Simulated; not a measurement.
Basis-set extrapolation for `O=C1OCC(F)O1` (PBE0-D4/def2-TZVP geometry, frozen core). Multiplicity 1, RHF reference.

|  | def2-TZVPP | def2-QZVPP |
| --- | --- | --- |
| HF | -439.581801 | -439.600997 |
| MP2 correlation | -1.404490 | -1.515556 |
| CCSD(T) correlation | -1.474384 | not run |

Energies in hartree. Use E(X) = E(∞) + A·exp(−7.88·√X) for Hartree–Fock and E(X) = E(∞) + B·X^(−2.97) for correlation, with X = 3 and 4, and add CCSD(T) minus MP2 of the smaller set to the MP2 limit.

**Question.** What is the CCSD(T) energy at the basis-set limit?

**Answer.** HF limit: -439.600997 + (-0.019196) × 0.13774 = -439.60364. MP2 limit: -1.515556 + (-0.111066) × 0.74074 = -1.59783. Higher-order term: -1.474384 − (-1.404490) = -0.06989. Total: -441.27136 hartree, 564.9 kJ/mol below CCSD(T)/def2-TZVPP.

Wall times of runs on this molecule (10 atoms): PBE0-D4/def2-TZVPP single point, 3.1 s; CCSD(T)/def2-TZVPP single point, 5.6 min. They ran on 4 threads of Arm Neoverse V1. The hosts were shared with other jobs. The program was a development build.
